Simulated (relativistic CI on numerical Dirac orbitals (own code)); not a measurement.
Level scheme of Es81+

Method of calculation: Dirac-Coulomb-Breit CI, KLI orbitals optimised for each configuration, model QED (radiative potential, 1s self-energy scaled to tabulated hydrogen-like ionisation energies), unscaled Slater integrals (own radial code, finite nucleus).

Configurations in the expansion (outside the closed core [Ne]): 3s²3p⁶, 3s²3p⁵3d, 3s3p⁶3d, 3s²3p⁵4s, 3s²3p⁵4p, 3s²3p⁵4d, 3s²3p⁵4f, 3s3p⁶4s, 3p⁶3d², 3p⁵3d³, 3p⁵3d²4s, 3p⁵3d²4p, 3p⁵3d²4d, 3p⁵3d²4f, 3p⁶3d4s, 3p⁵3d4s², 3p⁵3d4s4p, 3p⁵3d4s4d, 3p⁵3d4s4f. Double excitations out of closed p, d and f shells are left out; levels of such configurations are missing from the list, as are those of other unlisted configurations, and high levels can miss mixing partners.

```csv
No.,Configuration,Term,J,E (Ry),%,Next component (%),jj configuration (%)
1,3s²3p⁶,¹S,0,0.000,100,,closed (100)
2,3s²3p⁵3d,³P°,0,25.629,100,,3p3/2^3 3d3/2 (100)
3,3s²3p⁵3d,³P°,1,26.978,60,36 ³D°,3p3/2^3 3d3/2 (99)
4,3s²3p⁵3d,³F°,3,27.126,54,39 ¹F°,3p3/2^3 3d3/2 (100)
5,3s²3p⁵3d,³D°,2,27.643,53,19 ¹D°,3p3/2^3 3d3/2 (100)
6,3s²3p⁵3d,³F°,4,48.483,100,,3p3/2^3 3d5/2 (100)
7,3s²3p⁵3d,¹D°,2,49.132,47,42 ³P°,3p3/2^3 3d5/2 (100)
8,3s²3p⁵3d,³D°,3,50.291,71,27 ¹F°,3p3/2^3 3d5/2 (100)
9,3s²3p⁵3d,¹P°,1,53.436,59,25 ³P°,3p3/2^3 3d5/2 (99)
10,3s²3p⁵3d,³F°,2,135.480,74,21 ¹D°,3p1/2 3p3/2^4 3d3/2 (100)
11,3s²3p⁵3d,³D°,1,139.557,48,37 ¹P°,3p1/2 3p3/2^4 3d3/2 (100)
12,3s²3p⁵3d,³P°,2,157.858,47,36 ³D°,3p1/2 3p3/2^4 3d5/2 (100)
13,3s²3p⁵3d,³F°,3,158.376,44,34 ¹F°,3p1/2 3p3/2^4 3d5/2 (100)
14,3s3p⁶3d,³D,1,161.692,100,,3s 3d3/2 (100)
15,3s3p⁶3d,³D,2,162.503,65,35 ¹D,3s 3d3/2 (100)
16,3s3p⁶3d,³D,3,183.786,100,,3s 3d5/2 (100)
17,3s3p⁶3d,¹D,2,185.364,65,35 ³D,3s 3d5/2 (100)
18,3p⁶3d²,³F,2,325.149,70,26 ¹D,3d3/2^2 (100)
19,3p⁶3d²,³P,0,327.952,64,36 ¹S,3d3/2^2 (100)
20,3s²3p⁵4s,³P°,2,334.849,100,,3p3/2^3 4s (100)
21,3s²3p⁵4s,¹P°,1,335.295,66,34 ³P°,3p3/2^3 4s (100)
22,3s²3p⁵4p,³P,1,344.818,50,31 ³S,3p3/2^3 4p1/2 (100)
23,3s²3p⁵4p,³D,2,344.967,50,33 ¹D,3p3/2^3 4p1/2 (100)
24,3p⁶3d²,³F,3,346.836,100,,3d3/2 3d5/2 (100)
25,3p⁶3d²,³P,2,348.008,50,26 ¹D,3d3/2 3d5/2 (100)
26,3p⁶3d²,¹G,4,348.309,77,23 ³F,3d3/2 3d5/2 (100)
27,3p⁶3d²,³P,1,348.663,100,,3d3/2 3d5/2 (100)
28,3p⁵3d³(2D),³D°,2,351.236,28,16 ⁵F°,3p3/2^3 3d3/2^3 (99)
29,3p⁵3d³(2D),³P°,1,352.040,24,23 ³D°,3p3/2^3 3d3/2^3 (99)
30,3p⁵3d³(2D),³F°,3,352.276,26,19 ³G°,3p3/2^3 3d3/2^3 (100)
```

Energies count from the lowest computed level; ° marks odd parity. Percentages are summed over parent terms; the parents shown are those of the largest component, closed shells are left out there. Filled j subshells are mostly left out of the jj labels.

The mean weight of the leading LS term, summed over parents, in these 30 levels is 66 %, and that of the leading jj configuration (from the same eigenvectors) 100 %, so jj coupling describes them better and the LS labels are nominal.

At this charge energies of transitions that change n are usually good to better than 1 %, and those within a shell (Δn = 0) to a few per cent.

LS names give the leading component of a level, which can be under half, so a name can repeat, a term be missing and a line seem to break the LS rules.

The run behind this needed 1.1 s (wall time) on one thread of Intel Xeon 6975P-C (Granite Rapids). The host was shared, so the time is rough.
